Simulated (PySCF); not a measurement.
Molfile (atoms numbered from 1):
```
C4H14GeSi2
     RDKit          3D

 21 21  0  0  0  0  0  0  0  0999 V2000
    3.5324    1.3342    0.8659 Ge  0  0  0  0  0  4  0  0  0  0  0  0
    2.9240   -0.8756    0.2070 Si  0  0  0  0  0  4  0  0  0  0  0  0
    0.7485   -0.9379   -0.6678 Si  0  0  0  0  0  4  0  0  0  0  0  0
   -0.4676   -0.1380    0.5358 C   0  0  0  0  0  0  0  0  0  0  0  0
   -0.4123    1.4143    0.5503 C   0  0  0  0  0  0  0  0  0  0  0  0
   -1.6717    1.4396   -0.3361 C   0  0  0  0  0  0  0  0  0  0  0  0
   -1.9262   -0.0379    0.0147 C   0  0  0  0  0  0  0  0  0  0  0  0
    3.3283    2.3240   -0.2981 H   0  0  0  0  0  0  0  0  0  0  0  0
    5.0090    1.4006    1.3015 H   0  0  0  0  0  0  0  0  0  0  0  0
    2.6604    1.8016    2.0475 H   0  0  0  0  0  0  0  0  0  0  0  0
    3.0059   -1.7589    1.4155 H   0  0  0  0  0  0  0  0  0  0  0  0
    3.9216   -1.3714   -0.7939 H   0  0  0  0  0  0  0  0  0  0  0  0
    0.7325   -0.1887   -1.9670 H   0  0  0  0  0  0  0  0  0  0  0  0
    0.3582   -2.3572   -0.9493 H   0  0  0  0  0  0  0  0  0  0  0  0
   -0.3505   -0.6239    1.5188 H   0  0  0  0  0  0  0  0  0  0  0  0
   -0.5967    1.8192    1.5573 H   0  0  0  0  0  0  0  0  0  0  0  0
    0.4896    1.9067    0.1513 H   0  0  0  0  0  0  0  0  0  0  0  0
   -1.4224    1.5736   -1.3994 H   0  0  0  0  0  0  0  0  0  0  0  0
   -2.4576    2.1635   -0.0751 H   0  0  0  0  0  0  0  0  0  0  0  0
   -2.2305   -0.7088   -0.8047 H   0  0  0  0  0  0  0  0  0  0  0  0
   -2.6548   -0.1531    0.8323 H   0  0  0  0  0  0  0  0  0  0  0  0
  1  2  1  0
  2  3  1  0
  3  4  1  0
  4  5  1  0
  5  6  1  0
  6  7  1  0
  7  4  1  0
  1  8  1  0
  1  9  1  0
  1 10  1  0
  2 11  1  0
  2 12  1  0
  3 13  1  0
  3 14  1  0
  4 15  1  0
  5 16  1  0
  5 17  1  0
  6 18  1  0
  6 19  1  0
  7 20  1  0
  7 21  1  0
M  END
```

Geometry: PBE0-D3(BJ)/def2-SVP; GIAO absolute shieldings from PySCF 2.14, gas phase, non-relativistic, averaged over equivalent atoms.

At HF/pcSseg-1 (227 basis functions, 54 s wall time on 1 thread of an Arm Neoverse N1, shared host):
| atoms | σ (ppm) |
| --- | --- |
| Ge1 | 1784.8 |
| Si3 | 443.5 |
| Si2 | 493.8 |
| C5/C7 | 168.0 |
| C6 | 171.7 |
| C4 | 180.4 |
| H13/H14 | 27.92 |
| H8/H9/H10 | 28.35 |
| H11/H12 | 28.57 |
| H16/H21 | 29.42 |
| H18 | 29.65 |
| H19 | 29.93 |
| H17/H20 | 30.34 |
| H15 | 30.54 |

**Question.** Estimate the result of repeating the calculation with PBE0/pcSseg-1.

**Answer.** 
```tsv
atoms	σ at PBE0/pcSseg-1	change
Ge1	1665.6	-119.2
Si3	409.8	-33.7
Si2	463.3	-30.5
C5/C7	157.4	-10.6
C6	163.0	-8.7
C4	168.0	-12.4
H13/H14	27.16	-0.76
H8/H9/H10	27.68	-0.67
H11/H12	27.81	-0.76
H16/H21	28.81	-0.61
H18	29.04	-0.61
H19	29.47	-0.46
H17/H20	29.68	-0.66
H15	29.63	-0.91
```

The largest change is at Ge1 (germanium bonded to Si, 3 H). Cost: 227 basis functions, 89 s wall time on 1 thread of an Arm Neoverse N1, shared host. The order of the carbon signals is the same at both levels.

Relativistic effects, spin–orbit coupling among them, are left out; they matter for Ge and for the light atoms bonded to it.
